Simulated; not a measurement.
Results of a calculation; reference values are marked as such.
Tc II, configuration [Kr] 4d5 5s1. Code: a radial shooting solver on a logarithmic mesh with Libxc functionals. Model: Dirac Kohn-Sham, PBE, spin-unpolarised, spherical densities, finite nucleus; open shells fill j = l - 1/2 first; Fermi nuclear charge, rms radius 4.4112 fm.

Radial electron density D(r) = 4 pi r^2 rho(r):

r (bohr)  D(r) (e/bohr)
0.001348          1.554
0.001557          2.006
0.001798          2.583
0.002076          3.314
0.002398          4.238
0.002769          5.395
0.003198          6.835
0.003664          8.501
0.004231          10.64
0.004887          13.22
0.005644          16.29
0.006518          19.86
0.007527          23.94
0.008693          28.48
0.01004           33.37
0.01159           38.43
0.01339           43.38
0.01546           47.90
0.01786           51.57
0.02063           54.02
0.02382           54.97
0.02751           54.36
0.03177           52.42
0.0364            49.95
0.04204           47.59
0.04855           46.58
0.05607           47.87
0.06475           51.74
0.07478           57.50
0.08636           63.43
0.09974           67.22
0.1152            66.94
0.133             62.10
0.1536            54.29
0.1774            46.79
0.2049            42.93
0.2366            44.09
0.2733            48.48
0.3156            52.01
0.3616            50.98
0.4176            44.04
0.4823            33.21
0.557             22.54
0.6433            15.39
0.7429            12.59
0.8579            12.52
0.9908            12.78
1.144             11.85
1.322             9.662
1.526             7.009
1.763             4.677
2.036             3.003
2.351             1.925
2.715             1.238
3.135            0.7753
3.592            0.4659
4.149            0.2435
4.791            0.1100
5.533           0.04145
6.39            0.01250
7.38           0.002904
8.523         0.0005006

D(r) has 4 maxima, at r = 0.0242, 0.106, 0.329, 0.967 bohr, and minima at 0.0485, 0.213, 0.798 bohr, inside which lie 2.06, 11.14, 29.26 electrons.

Timing: the run behind this needed 0.11 s of wall time on one thread (processor not recorded).
